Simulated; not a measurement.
Exchange energies: the exact (Fock) value of the Kohn-Sham orbitals and density-functional approximations, in hartree. Species: Mn [Ar] 3d5 4s2; P3+ [Ne] 3s2; Li2+ 1s1; Ra76+ [Ne] 3s2; S+ [Ne] 3s2 3p3. Calculated with a radial shooting solver on a logarithmic mesh with Libxc functionals: non-relativistic Kohn-Sham, PBE, spin-polarised, spherical densities, point nucleus. Every spin shell is full or empty, so the densities are truly spherical. Functionals are evaluated on that one density, not self-consistently.

functional        Mn       P3+       Li2+     Ra76+        S+
exact       -50.8762  -21.6239  -0.931374  -157.514  -24.7588
LDA          -47.613   -19.839   -0.79946   -145.65   -22.785
B88          -51.002   -21.636   -0.92445   -157.47   -24.754
PBEsol       -49.474   -20.854   -0.87340   -152.24   -23.892
revPBE       -50.888   -21.618   -0.92688   -157.21   -24.727
RPBE         -50.940   -21.653   -0.92897   -157.40   -24.763
OPTX         -51.199   -21.630   -0.92675   -157.89   -24.770
WC           -50.357   -21.274   -0.89487   -155.10   -24.361
AM05         -47.948   -20.076   -0.82939   -147.12   -23.034
SOGGA        -49.462   -20.844   -0.87133   -152.17   -23.882
APBE         -51.250   -21.775   -0.92762   -158.26   -24.905
TPSS         -51.009   -21.687   -0.93207   -157.55   -24.811
revTPSS      -50.633   -21.543   -0.93194   -156.30   -24.644
SCAN         -51.080   -21.679   -0.93205   -157.74   -24.827
MS2          -50.867   -21.663   -0.93229   -157.27   -24.785
TASK         -49.487   -20.959   -0.93205   -152.54   -24.021

Cost: 5 timed runs behind this took 0.11 to 0.26 s of wall time each (median 0.19 s), on one thread (processor not recorded).
